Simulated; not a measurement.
`[GeH3][NH]C1=C[SiH2]1` + `C1=CN1` → `[GeH3][N]1C=C1` + `NC1=C[SiH2]1` at 400 K and 1 bar (ligand exchange at a Ge–N bond).

Gas-phase electronic energies from the program, PBE0-D4/def2-TZVP geometries. CCSD(T)/CBS is the MP2 limit (def2-TZVPP, def2-QZVPP) plus CCSD(T) − MP2 in def2-TZVPP, frozen cores. For Ge outer-core shells are correlated without core-valence functions, which leaves a few kJ/mol of doubt a bond. Scalar relativity is left out up to krypton. Each species was taken in one conformer, which may not be the lowest.

```
                species  CCSD(T)/CBS energy (Eh)  H − E (kJ/mol)  S (J/(mol·K))
`[GeH3][NH]C1=C[SiH2]1`              -2500.13796           240.4          404.9
               `C1=CN1`               -132.46664           132.8          265.7
       `[GeH3][N]1C=C1`              -2209.77329           175.9          352.5
         `NC1=C[SiH2]1`               -422.82137           194.8          322.5
```

H − E and S are ideal-gas, rigid-rotor, harmonic terms from PBE0-D4/def2-TZVP, for one conformer and one mirror image of each species. 1 Eh = 2625.50 kJ/mol, R = 8.31446 J/(mol·K).

**Question.** By hand: ΔE, ΔH, ΔS and ΔG.

**Answer.** ΔE = (-2209.77329) + (-422.82137) − (-2500.13796) − (-132.46664) = 0.00994 Eh = 26.1 kJ/mol. Δ(H − E) = 175.9 + 194.8 − 240.4 − 132.8 = -2.5, so ΔH = 23.6 kJ/mol. ΔS = 352.5 + 322.5 − 404.9 − 265.7 = 4.4 J/(mol·K). ΔG = 23.6 − 400 × (4.4)/1000 = 21.8 kJ/mol.

**Question.** By hand: the equilibrium constant, and the temperature at which ΔG would vanish if ΔH and ΔS stayed fixed.

**Answer.** log₁₀ K = −ΔG/(RT ln 10) = -2.8. ΔG = 0 at ΔH/ΔS = 5364 K, far beyond where these terms or the molecules hold.

The number of gas molecules stays the same, so ΔS is small and ΔH decides. A doubt of 5 kJ/mol in ΔE shifts log₁₀ K by 0.7 here. Other conformers and mirror images would add mixing entropy, several J/(mol·K) or more a flexible species. These are equilibria of isolated gas molecules and say nothing of rates. Largest T1 diagnostic: 0.013 (customary marks: 0.02 for closed shells, 0.045 for open ones).

Wall-clock times of runs on species here (6 to 12 atoms): PBE0-D4/def2-TZVPP single point (4 runs), 0.85 to 6 s each; MP2/def2-QZVPP single point (4 runs), 4.4 to 35 s each; PBE0-D4/def2-TZVP relaxation (4 runs), 6 to 46 s each; CCSD(T)/def2-TZVPP single point (4 runs), 6.5 s to 4.4 min each; PBE0-D4/def2-TZVP vibrational analysis (4 runs), 23 s to 4 min each. They ran on 2 to 4 threads of various Arm Neoverse and Intel Xeon processors (where recorded). Some hosts were shared with other jobs. The program was a development build.
